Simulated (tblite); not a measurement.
Compound: C₄H₁₄OSSi₂.
Atom-mapped SMILES: `[CH3:1][CH:2]([CH3:3])[CH2:4][Si@@H:5]([OH:6])[SiH2:7][SH:8]` (hydrogens: H9, H10, H11 on C1; H12 on C2; H13, H14, H15 on C3; H16, H17 on C4; H18 on Si5; H19 on O6; H20, H21 on Si7; H22 on S8)

Computed with GFN2-xTB (tblite), gas phase: L-BFGS steps from a force-field or distance-geometry start until the largest atomic force falls under 0.01 eV/Å.

Step 0: E = -721.5643 eV
```
atom  x, y, z in Å  |  force x, y, z in eV/Å
C1     -2.4666   -0.3906   -0.9941   -0.661   0.193   0.342
C2     -1.0544    0.0547   -0.6609    0.056  -0.487  -0.243
C3     -1.0318    1.5598   -0.5469   -1.310   0.651   0.171
C4     -0.7601   -0.6173    0.6667   -0.242  -0.038   0.327
Si5     0.9338   -0.2605    1.3434    0.959  -0.784   1.618
O6      1.2365   -1.4847    2.5053   -1.676   1.159  -0.474
Si7     2.5232   -0.5058   -0.2285    0.492  -0.681  -0.193
S8      3.5067    1.3976   -0.4126    1.000   0.137  -0.724
H9     -2.5837   -1.3922   -0.5419   -0.412   0.372  -0.798
H10    -2.6486   -0.3792   -2.0807   -0.261  -0.040   0.652
H11    -3.1427    0.3085   -0.4317    0.185  -0.779  -0.859
H12    -0.3753   -0.3095   -1.4534   -0.043   0.219   0.351
H13    -1.7658    1.8181    0.2862    1.005   0.031  -0.960
H14    -0.0622    1.9911   -0.3169   -0.061  -0.090  -0.109
H15    -1.4408    1.9877   -1.4956    0.473  -0.119   0.792
H16    -0.8320   -1.7206    0.5388   -0.225   0.630   0.238
H17    -1.5300   -0.2403    1.3789    0.325  -0.621  -0.338
H18     1.0405    1.0629    1.9456   -0.176   0.139   0.327
H19     0.3987   -1.6522    3.0010    1.322  -0.020  -0.424
H20     1.8872   -0.9470   -1.4792    0.379   0.126  -0.145
H21     3.5007   -1.5201    0.1914    0.091   0.210  -0.289
H22     4.6562    1.2588   -1.2157   -1.221  -0.210   0.736
```

Task: Estimate the geometry and energy of step 1. (The exact step hangs on the optimiser's Hessian estimate; all steps are aligned on step 0, rigid shifts and turns removed.)

Result: E = -721.8226 eV, largest force 0.981 eV/Å
```
atom  x, y, z in Å  |  force x, y, z in eV/Å
C1     -2.4761   -0.3878   -0.9893   -0.106  -0.053  -0.025
C2     -1.0536    0.0477   -0.6644   -0.297   0.037   0.165
C3     -1.0505    1.5691   -0.5445   -0.080  -0.006   0.044
C4     -0.7635   -0.6179    0.6713    0.349   0.144   0.123
Si5     0.9475   -0.2717    1.3665    0.468  -0.223   0.718
O6      1.2126   -1.4681    2.4986   -0.303   0.762  -0.538
Si7     2.5302   -0.5155   -0.2313    0.260  -0.316  -0.046
S8      3.5210    1.3996   -0.4229    0.496   0.040  -0.406
H9     -2.5896   -1.3868   -0.5533   -0.447   0.128  -0.622
H10    -2.6523   -0.3797   -2.0713   -0.292  -0.017   0.454
H11    -3.1401    0.2974   -0.4440   -0.151  -0.381  -0.507
H12    -0.3760   -0.3063   -1.4484    0.071   0.136   0.171
H13    -1.7514    1.8185    0.2725    0.439   0.188  -0.393
H14    -0.0630    1.9898   -0.3185   -0.325  -0.170  -0.143
H15    -1.4341    1.9860   -1.4842    0.203   0.088   0.339
H16    -0.8352   -1.7116    0.5422   -0.218   0.359   0.212
H17    -1.5253   -0.2492    1.3741    0.079  -0.452  -0.107
H18     1.0380    1.0649    1.9503   -0.152   0.080   0.308
H19     0.4175   -1.6525    2.9949    0.184  -0.227   0.224
H20     1.8926   -0.9452   -1.4813    0.355   0.109  -0.168
H21     3.5020   -1.5171    0.1872    0.264   0.042  -0.241
H22     4.6388    1.2558   -1.2052   -0.797  -0.270   0.440
```

The energy changes by -0.2584 eV. The first-order estimate −F·Δx gives -0.3634 eV and the mean of the old and new forces, exact on a quadratic surface, -0.2554 eV. The step makes an angle of 0° with the force vector and moves no atom by more than 0.030 Å.

What follows is the cost of the whole relaxation. The run took 3.1 s of wall time on one thread, Arm Neoverse N1 (aarch64) (shared host).
